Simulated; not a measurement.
Ag V, 43 electrons, occupied as [Kr] 4d7.

Calculated with a radial shooting solver on a logarithmic mesh with Libxc functionals: scalar-relativistic Kohn-Sham, PBE, spin-polarised, spherical densities, finite nucleus; open shells are filled with parallel spins first (spin-orbit coupling, left out, can overturn this in heavy ions); Fermi nuclear charge, rms radius 4.5454 fm.

Energy parts (hartree):
| part | energy |
|---|---|
| total | -5311.66875 |
| kinetic | 5518.32336 |
| electron-nucleus | -12749.41535 |
| Hartree | 2066.68510 |
| exchange-correlation | -147.26186 |

Orbitals (lengths in bohr, moments of r in powers of bohr; r(90%) holds 90 % of the orbital's charge):
1s down: occ. 1; eigenvalue (hartree) -932.9631; r(90%) 0.0558
1s up: occ. 1; eigenvalue (hartree) -932.9630; r(90%) 0.0558
2s up: occ. 1; eigenvalue (hartree) -139.2106; r(90%) 0.208
2s down: occ. 1; eigenvalue (hartree) -139.1863; r(90%) 0.208
2p up: occ. 3; eigenvalue (hartree) -125.0892; r(90%) 0.192
2p down: occ. 3; eigenvalue (hartree) -125.0708; r(90%) 0.192
3s up: occ. 1; eigenvalue (hartree) -27.26022; r(90%) 0.543
3s down: occ. 1; eigenvalue (hartree) -27.24832; r(90%) 0.542
3p up: occ. 3; eigenvalue (hartree) -22.62351; r(90%) 0.553
3p down: occ. 3; eigenvalue (hartree) -22.60981; r(90%) 0.553
3d up: occ. 5; eigenvalue (hartree) -15.31646; r(90%) 0.547
3d down: occ. 5; eigenvalue (hartree) -15.29478; r(90%) 0.547
4s up: occ. 1; eigenvalue (hartree) -5.60009; r(90%) 1.30
4s down: occ. 1; eigenvalue (hartree) -5.50424; r(90%) 1.30
4p up: occ. 3; eigenvalue (hartree) -4.23527; r(90%) 1.43
4p down: occ. 3; eigenvalue (hartree) -4.13666; r(90%) 1.43
4d up: occ. 5; eigenvalue (hartree) -2.24387; r(90%) 1.83
4d down: occ. 2; eigenvalue (hartree) -2.14763; r(90%) 1.85

The highest occupied level is 4d down at -58.440 eV. The spin density at the nucleus is -2.835 e/bohr^3 (1s -0.068, 2s -1.386, 3s 0.497, 4s -1.879).

Cost: the calculation behind this needed 0.17 s of wall time on one thread (processor not recorded).
